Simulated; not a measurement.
A set of 12 reactions (ligand exchange), with CCSD(T)/CBS values in kJ/mol:

```tsv
reaction	ΔE
`Cl[SiH2][SiH]1CC1` + `[NH2][GeH3]` → `Cl[SiH2][NH][GeH3]` + `C1C[SiH2]1`	-68.4
`CO[SiH2]Cl` + `[SiH3]S` → `CO[SiH2]S[SiH3]` + HCl	33.4
`C[O][In]([OH])[SH]` + H–F → `[OH][In]([F])[SH]` + CH₃OH	-33.0
`CO[SiH2]O[SiH3]` + `[OH][GeH3]` → `CO[SiH2][O][GeH3]` + `O[SiH3]`	4.7
`C[SiH2][TeH]` + `N[AsH2]` → `N[AsH][TeH]` + `C[SiH3]`	-2.2
`C/C=[C](\N)[AlH2]` + `CCCS` → `CCC[S][AlH2]` + `C/C=C/N`	-106.2
`[MgH][N]([SiH3])[SiH3]` + H₂S → `[MgH][SH]` + `[SiH3]N[SiH3]`	-30.0
`CO[SiH2]S[SiH2]F` + `N[SiH](F)F` → `F[SiH2]N[SiH](F)F` + `CO[SiH2]S`	-3.8
`COB(N)O` + `O[SiH3]` → `COB(O)O[SiH3]` + NH₃	-26.4
`B[CH](Cl)[GeH3]` + HI → `[GeH3][I]` + `BCCl`	-79.7
`[SiH3][Ge]([Cl])([Cl])[Cl]` + `[OH][Ge][O][SiH3]` → `[SiH3][O][Ge][O][SiH3]` + `[Cl][GeH]([Cl])[Cl]`	-68.2
`BCB(N)[SiH3]` + `OC[AsH2]` → `B[AsH]CO` + `CB(N)[SiH3]`	-11.7
```

Program: an electronic-structure code. Geometries: PBE0-D4/def2-TZVP. ΔE: electronic, gas phase. CCSD(T)/CBS is the MP2 limit (def2-TZVPP, def2-QZVPP) plus CCSD(T) − MP2 in def2-TZVPP, frozen cores. This one scheme is used for every species. Double bonds are as drawn, so ΔE can hold a change between cis and trans. DFT in def2-TZVPP. B3LYP here is the variant with VWN-RPA as its local correlation; programs differ in this. Elements past krypton have def2 core potentials. For As, Ge, I, In, Mg, Te outer-core shells are correlated without core-valence functions, which leaves a few kJ/mol of doubt a bond. Scalar relativity is left out up to krypton. One conformer a species, not always the lowest.

Task: Give the mean, mean absolute and largest difference (level minus CCSD(T)/CBS, kJ/mol) for: PBE0-D4, B3LYP-D4, ωB97M-V, B2PLYP, PBE, r2SCAN, PBE0, HF/def2-TZVPP, MP2/def2-TZVPP, CCSD(T)/def2-TZVPP, SCS-MP2/def2-QZVPP, HF/CBS(def2), MP2/CBS(def2), CCSD/CBS(def2). (Estimate.)

Result: Computed: 
```json
{"level": "PBE0-D4", "mean": "1.2", "mean absolute": "6.0", "largest": "14.4"}
{"level": "B3LYP-D4", "mean": "-1.1", "mean absolute": "4.2", "largest": "-10.3"}
{"level": "ωB97M-V", "mean": "-1.0", "mean absolute": "3.5", "largest": "-11.1"}
{"level": "B2PLYP", "mean": "-2.3", "mean absolute": "4.3", "largest": "-9.6"}
{"level": "PBE", "mean": "2.4", "mean absolute": "8.3", "largest": "24.0"}
{"level": "r2SCAN", "mean": "-0.5", "mean absolute": "4.7", "largest": "-12.3"}
{"level": "PBE0", "mean": "0.3", "mean absolute": "6.8", "largest": "14.1"}
{"level": "HF/def2-TZVPP", "mean": "-10.8", "mean absolute": "14.5", "largest": "-34.9"}
{"level": "MP2/def2-TZVPP", "mean": "-0.2", "mean absolute": "2.1", "largest": "-5.2"}
{"level": "CCSD(T)/def2-TZVPP", "mean": "0.0", "mean absolute": "1.6", "largest": "5.2"}
{"level": "SCS-MP2/def2-QZVPP", "mean": "-2.0", "mean absolute": "2.8", "largest": "-9.9"}
{"level": "HF/CBS(def2)", "mean": "-11.2", "mean absolute": "15.0", "largest": "-36.1"}
{"level": "MP2/CBS(def2)", "mean": "-0.3", "mean absolute": "2.1", "largest": "-5.1"}
{"level": "CCSD/CBS(def2)", "mean": "-1.4", "mean absolute": "2.3", "largest": "-5.0"}
```

The largest T1 diagnostic in the set is 0.016, for `[OH][In]([F])[SH]` (customary mark 0.02).

CCSD(T)/CBS is a level of theory with its own doubt, and the functionals carry their triple-zeta basis error, so these figures describe this set and don't rank the functionals.

Wall-clock times of runs on species here (2 to 14 atoms): PBE0-D4/def2-TZVPP single point (47 runs), 0.15 to 7 s each on 2 to 4 threads, plus one NVIDIA H100 GPU for 4 of the runs; B97M-V/def2-TZVPP single point (38 runs), 0.45 to 17 s each on 2 to 4 threads, plus one NVIDIA H100 GPU for one of the runs; wB97M-V/def2-TZVPP single point (47 runs), 0.55 to 21 s each on 2 to 4 threads, plus one NVIDIA H100 GPU for 4 of the runs; CCSD(T)/def2-TZVPP single point (47 runs), 0.25 s to 15 min each on 2 to 4 threads, plus one NVIDIA H100 GPU for 9 of the runs; MP2/def2-QZVPP single point (34 runs), 3.4 to 39 s each on 2 to 4 threads, plus one NVIDIA H100 GPU for 5 of the runs; PBE0-D4/def2-TZVP vibrational analysis (38 runs), 1.2 s to 3.9 min each on 2 to 4 threads, plus one NVIDIA H100 GPU for 2 of the runs. They ran on various AMD EPYC, Arm Neoverse and Intel Xeon processors (where recorded). Some hosts and some GPUs were shared, so the times are rough. The program was a development build.
